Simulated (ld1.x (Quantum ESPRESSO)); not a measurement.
iron (Fe): RRKJ pseudisation with PBE, fully relativistic reference atom.

```json
{"Element": "iron", "Generator": "ld1.x (Quantum ESPRESSO) 7.5", "Type": "norm-conserving RRKJ (Kleinman–Bylander form)", "Functional": "PBE", "Relativity": "fully relativistic", "Frozen core": "[Ar]", "Valence charge": "8", "Reference configuration": "3d6 4s0 4p0 (charge +2)", "Partial waves": "4s (bound, empty): rc 2.05 bohr; 4p (bound, empty): rc 2.70 bohr; 3d (bound): rc 1.10 bohr", "Local potential": "the d channel", "Core correction": "none"}
```

Open shells are filled in proportion to 2j + 1 (rel_dist='average').

Problem. Does the generator finish with these settings?

Solution. No. ld1.x (Quantum ESPRESSO) 7.5 stopped with "compute_phi: phi has nodes before r_c": the RRKJ expansion in Bessel functions gave a pseudo-wave with a node inside its radius. Before that it printed "This function has    1 nodes for 0 < r <    2.048".

Time and hardware: the run behind this lasted 0.12 s of wall time on one thread (processor not recorded).
